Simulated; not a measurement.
`C[SiH2][AlH][CH2]Cl` + H₂O → `C[SiH2][AlH][CH2]O` + HCl  (formal hydrolysis of a C–Cl bond)

Program: an electronic-structure code. Geometries: PBE0-D4/def2-TZVP. ΔE: electronic, gas phase. CBS: MP2 limit from def2 TZ/QZ plus the TZ coupled-cluster correction, frozen cores. This one scheme is used for every species. DFT in def2-TZVPP. B3LYP here is the variant with VWN-RPA as its local correlation; programs differ in this. Each species was taken in one conformer, which may not be the lowest. Close contacts that the SMILES don't draw, and that count in the energies: Cl···Al 2.46 Å in `C[SiH2][AlH][CH2]Cl`.

```tsv
level	ΔE (kcal/mol)	difference from CCSD(T)/CBS
PBE-D4	15.0	-0.8
r2SCAN-D4	15.7	-0.1
PBE0-D4	14.9	-0.9
B3LYP-D4	13.5	-2.3
ωB97X-V	13.4	-2.4
ωB97M-V	14.6	-1.2
B2PLYP	13.7	-2.1
PBE	14.2	-1.6
B3LYP	12.2	-3.6
MP2/def2-TZVPP	16.2	0.4
SCS-MP2/def2-TZVPP	14.6	-1.2
CCSD/def2-TZVPP	13.4	-2.4
HF/def2-QZVPP	11.0	-4.8
MP2/def2-QZVPP	17.0	1.2
SCS-MP2/def2-QZVPP	15.3	-0.5
MP2/CBS(def2)	17.5	1.7
CCSD(T)/CBS	15.8	0
```

Largest T1 diagnostic among the species: 0.011.

In def2-TZVPP, CCSD(T) changes the Hartree–Fock value by +3.5 kcal/mol (the triples alone add +1.0 kcal/mol) and MP2 changes it by +5.3 kcal/mol. The D4 term adds +1.3 kcal/mol with B3LYP and +0.7 kcal/mol with PBE0; it sums over pairs of atoms, weighted by their polarisabilities, and B3LYP, whose exchange is more repulsive, gets the larger term.

CCSD(T)/CBS has its own doubt, a few kJ/mol and more with outer-core shells, so smaller differences from it don't rank the levels.

Wall times of runs on species here (2 to 14 atoms): B97M-V/def2-TZVPP single point (3 runs), 0.55 to 14 s each; PBE0-D4/def2-TZVPP single point (4 runs), 0.2 to 5.5 s each; wB97X-V/def2-TZVPP single point (4 runs), 0.5 to 13 s each; CCSD(T)/def2-TZVPP single point (4 runs), 0.25 s to 15 min each. They ran on 2 to 4 threads of Arm Neoverse V1 or Arm Neoverse V2 (where recorded). Some hosts were shared, and the program was a development build.
